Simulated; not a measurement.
Frontier orbitals of C7H12O2, SMILES `C=CC(=O)OCCCC`.

Total charge 0; spin multiplicity 1. The structure was optimised at the PBE0-D4/def2-TZVP level. It is one conformer, not always the lowest. Basis def2-TZVPP.

Orbital energies of one run (eV). Highest occupied ones, from the top: -7.59, -7.83, -8.14, -8.78, -8.99, -9.26, -9.80, -10.33, -10.52, -10.84, -11.27, -11.93, -11.97, -12.56. Empty: -1.70, 0.87, 1.59, 1.65, 1.83, 1.91.

(1) Which functional gave them?
A. ωB97M-V
B. r2SCAN
C. HSE06 (plane-wave form)
D. BLYP

Results:

(1) C. HOMO energies: HSE06 -7.59, r2SCAN -6.66, ωB97M-V -10.45, BLYP -6.24 eV.

Wall time of a run on this molecule: PBE0-D4/def2-TZVP relaxation, 37 s. It ran on one NVIDIA H100 GPU, with 5 threads of AMD EPYC 7R13. Shared host and GPU; development build.
